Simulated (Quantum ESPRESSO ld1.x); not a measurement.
Cm, configuration [Rn] 5f7 6d1 7s2. All-electron calculation, non-relativistic Kohn-Sham, PW91, spin-unpolarised, spherical densities, point nucleus; relativity is left out, which matters for an element this heavy. Program: ld1.x of Quantum ESPRESSO 7.5.

Unscreened Slater integrals over Kohn-Sham orbitals (hartree).

| integral | value |
|---|---|
| F0(7s,7s) | 0.20019 |
| F0(7s,6d) | 0.23337 |
| G2(7s,6d) | 0.064805 |
| F0(7s,5f) | 0.25835 |
| G3(7s,5f) | 0.0086535 |
| F0(7s,6p) | 0.25008 |
| G1(7s,6p) | 0.015123 |
| F0(7s,6s) | 0.25260 |
| G0(7s,6s) | 0.0087012 |
| F0(6d,6d) | 0.32112 |
| F2(6d,6d) | 0.16376 |
| F4(6d,6d) | 0.10685 |
| F0(6d,5f) | 0.41230 |
| F2(6d,5f) | 0.11811 |
| F4(6d,5f) | 0.059255 |
| G1(6d,5f) | 0.055952 |
| G3(6d,5f) | 0.043761 |
| G5(6d,5f) | 0.033460 |
| F0(6d,6p) | 0.38334 |
| F2(6d,6p) | 0.17925 |
| G1(6d,6p) | 0.20245 |
| G3(6d,6p) | 0.12535 |
| F0(6d,6s) | 0.39408 |
| G2(6d,6s) | 0.13112 |
| F0(5f,5f) | 0.81390 |
| F2(5f,5f) | 0.40620 |
| F4(5f,5f) | 0.26587 |
| F6(5f,5f) | 0.19546 |
| F0(5f,6p) | 0.58998 |
| F2(5f,6p) | 0.24102 |
| G2(5f,6p) | 0.13600 |
| G4(5f,6p) | 0.10346 |
| F0(5f,6s) | 0.64298 |
| G3(5f,6s) | 0.14980 |
| F0(6p,6p) | 0.50641 |
| F2(6p,6p) | 0.27710 |
| F0(6p,6s) | 0.53446 |
| G1(6p,6s) | 0.36721 |
| F0(6s,6s) | 0.56908 |

Derived for the open shells (J is the average intra-shell exchange parameter used in DFT+U). 5f: F4/F2 = 0.655, F6/F2 = 0.481, J = (286 F2 + 195 F4 + 250 F6)/6435 = 0.03370 hartree. 6d: Racah B = F2/49 - 5 F4/441 = 0.002131 hartree, C = 35 F4/441 = 0.008480 hartree, C/B = 3.98, F4/F2 = 0.652, J = (F2 + F4)/14 = 0.01933 hartree.

Cost: the run behind this took 1.6 s of wall time on one thread (processor not recorded).
